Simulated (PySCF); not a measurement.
Run record: geometry optimisation, `C[CH2][Bi]([CH3])[CH3]` (BiMe2Et).

Method: PBE0-D3(BJ)/def2-SVP geometry optimisation, gas phase, def2 core potentials past Kr (PySCF 2.14.0). Start geometry: GFN2-xTB. A driver script takes a list of jobs; this job's settings line and coordinates (Å) are shown.

Input:
```
{"job": {"xc": "PBE0", "basis": "def2-SVP", "d3": "d3bj", "grid": 1, "maxiter": 30, "shake": 0.03, "kind": "geom"}, "charge": 0, "multiplicity": 1}
Bi     0.360480     0.573920     1.089500
C      2.135730     0.604490    -0.236770
H      2.748260     1.434220    -0.004400
H      1.952250     0.713010    -1.275260
H      2.674360    -0.334970    -0.122890
C     -0.681340     2.260080    -0.218740
H     -1.700740     2.290780     0.000940
H     -0.480390     2.004270    -1.266570
H     -0.226620     3.227800     0.039880
C     -0.690330    -1.038170    -0.091280
C     -1.058480    -2.245610     0.759420
H      0.024490    -1.311570    -0.890400
H     -1.661710    -0.593190    -0.612080
H     -1.544660    -3.011910     0.152210
H     -0.153370    -2.686080     1.198660
H     -1.732290    -1.921010     1.544200
```

Output:
```
step   0  E = -373.33660490  max force = 0.050540
step   1  E = -373.35029371  max force = 0.008791
step   2  E = -373.35116987  max force = 0.004573
step   3  E = -373.35141626  max force = 0.001667
step   4  E = -373.35145844  max force = 0.000584
step   5  E = -373.35147835  max force = 0.000582
step   6  E = -373.35153803  max force = 0.001302
step   7  E = -373.35164866  max force = 0.002401
step   8  E = -373.35196537  max force = 0.003792
step   9  E = -373.35218797  max force = 0.003113
step  10  E = -373.35253891  max force = 0.001416
step  11  E = -373.35260681  max force = 0.001446
step  12  E = -373.35267941  max force = 0.000193
step  13  E = -373.35269844  max force = 0.000173
step  14  E = -373.35276290  max force = 0.000576
step  15  E = -373.35278059  max force = 0.000377
step  16  E = -373.35280642  max force = 0.000224
step  17  E = -373.35281366  max force = 0.000322
optimisation converged
```

Energies in Eh; «max force» is the largest Cartesian gradient component in Eh/bohr.

**Question.** Give the first gradient maximum in eV/Å.

**Answer.** With 1 Eh/bohr = 51.422 eV/Å, 2.599 eV/Å.

**Question.** How much energy does the optimisation release, in eV?

**Answer.** E(step 0) − E(last step) = 0.016209 Eh, which is 0.441 eV.

In short: final energy -373.35281 Eh after 17 steps; dipole 0.18 D.

**Question.** Give the final coordinates.

**Answer.** 0.620 Å rms from the input after alignment:
```
atom  x, y, z in Å
Bi1   -0.0036    0.8251    1.1228
C2     1.9769    0.4188    0.0805
H3     2.6537    1.2726    0.2261
H4     1.7931    0.2731   -0.9934
H5     2.4402   -0.4844    0.5025
C6    -0.6266    2.3601   -0.4343
H7    -1.6755    2.6464   -0.2728
H8    -0.5106    1.9263   -1.4374
H9     0.0098    3.2515   -0.3415
C10   -1.0365   -0.8911    0.0186
C11   -0.6203   -2.2588    0.5268
H12   -0.7880   -0.7560   -1.0457
H13   -2.1204   -0.7286    0.1291
H14   -1.1523   -3.0694   -0.0005
H15    0.4578   -2.4370    0.3842
H16   -0.8321   -2.3827    1.6015
```

Hardware: Arm Neoverse V1, one thread, on a shared host. Cost: 3.1 min, 0.60 GiB resident at most.
Labels such as C1 count atoms from 1, the log's own numbers from 0.
